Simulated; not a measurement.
**Th(CH3)4 in a box, plane waves**

DFT PBE, spin-orbit coupling, plane waves, PAW, molecule in a box. The geometry was relaxed with Gaussian bases (TPSS; Th Stuttgart RSC 1997 with ECP60, C def2-SVP, H def2-SVP).

```yaml
crystal:
  lattice:
    - [14.09, 0.0, 0.0]
    - [0.0, 14.09, 0.0]
    - [0.0, 0.0, 14.01]
  atoms:
    - { symbol: Th, position: [0.49991767, 0.50008517, 0.499995] }
    - { symbol: C, position: [0.60393045, 0.59750532, 0.6016788] }
    - { symbol: H, position: [0.59527182, 0.67471185, 0.58754104] }
    - { symbol: H, position: [0.58925905, 0.58702271, 0.67898572] }
    - { symbol: H, position: [0.6804599, 0.58128318, 0.59102784] }
    - { symbol: C, position: [0.3959049, 0.4026643, 0.6016788] }
    - { symbol: H, position: [0.40456281, 0.32545777, 0.58754104] }
    - { symbol: H, position: [0.4105763, 0.41314762, 0.67898572] }
    - { symbol: H, position: [0.31937544, 0.41888644, 0.59102784] }
    - { symbol: C, position: [0.5971973, 0.39578141, 0.39852605] }
    - { symbol: H, position: [0.58665649, 0.41027537, 0.32119914] }
    - { symbol: H, position: [0.67445777, 0.40406246, 0.41255746] }
    - { symbol: H, position: [0.58055855, 0.31937544, 0.40943969] }
    - { symbol: C, position: [0.40263804, 0.60438822, 0.39852605] }
    - { symbol: H, position: [0.41317814, 0.58989425, 0.32119914] }
    - { symbol: H, position: [0.32537686, 0.59610788, 0.41255746] }
    - { symbol: H, position: [0.41927679, 0.68079418, 0.40943969] }
basis:
  ecutwfc: 420
  ecutrho_ratio: 4
kpoints:
  mp_grid: { grid: [1, 1, 1] }
hamiltonian:
  xc: pbe
scf:
  occupations: { method: gaussian, width: 0.01 }
output:
  forces: true
  eigenvalues: true
  populations: true
  hubbard: { sites: [{ species: Th, l: f }] }
  write_density: true
  write_potential: true
  elf: true
  volumetric_format: npy
magnetization:
  noncollinear: true
  spin_orbit: true
```

Command:
```sh
dft run input.yaml --threads 4 --pin off --max-ram 8192MiB --backend cpu --events-out ev --progress --plain --runs-dir out
```
It took 31 s on 4 threads of Arm Neoverse V1, on a shared host, peak memory 3.8 GiB.

Question: How does the SCF go?

Answer: 
```
SCF iter   1: F=—  HF=-14518.663169 eV  |F-HF|=—  |Δ(HF+E_count)|=         —  Δρ=3.36e-2
preconditioner: auto → Resta (q_TF=auto, 1.345 Å⁻¹)  ε∞=1.1  [insulator: Δε(μ)=6.626 eV  Ē_g=10.665 eV  σ=0.010 eV  W_gap=1.00  n_
spin=Noncollinear: Resta preconditioning applied to the charge; magnetization (m_x, m_y, m_z) channels mix plain (no charge-respon
SCF iter   2: F=—  HF=-14504.574837 eV  |F-HF|=—  |Δ(HF+E_count)|=    1.41e1  Δρ=1.42e-2
SCF iter   3: F=—  HF=-14502.836659 eV  |F-HF|=—  |Δ(HF+E_count)|=    1.74e0  Δρ=7.04e-3
...
SCF iter   6: F=—  HF=-14502.572555 eV  |F-HF|=—  |Δ(HF+E_count)|=   1.53e-3  Δρ=8.96e-5
SCF iter   7: F=—  HF=-14502.572468 eV  |F-HF|=—  |Δ(HF+E_count)|=   8.75e-5  Δρ=1.30e-5
SCF iter   8: F=—  HF=-14502.572604 eV  |F-HF|=—  |Δ(HF+E_count)|=   1.37e-4  Δρ=3.81e-6
SCF iter   9: F=—  HF=-14502.572605 eV  |F-HF|=—  |Δ(HF+E_count)|=   1.53e-7  Δρ=1.87e-6
SCF iter  10: F=-14502.572605 eV  HF=-14502.572605 eV  |F-HF|=5.24e-9  |Δ(HF+E_count)|=   2.25e-8  Δρ=5.63e-7
```

Question: Which levels lie next to the highest filled one (eV, counted from it)?

Answer: Filled: -3.53, -3.53, -0.80, -0.80, -0.28, -0.28, 0.00, 0.00, 0.00, 0.00. Empty: 3.39, 3.39, 3.66, 3.66, 3.66, 3.66, 4.06, 4.06.

Question: How is the f shell of Th1 filled?

Answer: Natural occupations, full = 1; spinor: 0.01, 0.01, 0.01, 0.01, 0.01, 0.01, 0.03, 0.03, 0.03, 0.03, 0.03, 0.03, 0.06, 0.06; in all 0.36 e. Spin moment (0.00, 0.00, 0.00) μB, orbital moment (0.00, 0.00, 0.00) μB.

Question: What forces are left at this geometry, relaxed with Gaussian bases (eV/Å)?

Answer: 
```
Th   0.00  0.00  0.01
C    0.08  0.07  0.08
H    0.02 -0.20  0.04
H    0.04  0.03 -0.21
H   -0.21  0.04  0.03
C   -0.08 -0.07  0.08
H   -0.02  0.20  0.04
H   -0.04 -0.03 -0.21
H    0.21 -0.04  0.03
C    0.07 -0.08 -0.08
H    0.03 -0.04  0.20
H   -0.20 -0.02 -0.04
H    0.05  0.20 -0.03
C   -0.07  0.08 -0.08
H   -0.03  0.04  0.20
H    0.20  0.02 -0.04
H   -0.05 -0.20 -0.03
```

The forces come from the other functional as well as from the basis.

No frequency check is given that shows the relaxed geometry to be a minimum. No other spin state of this charge was computed.
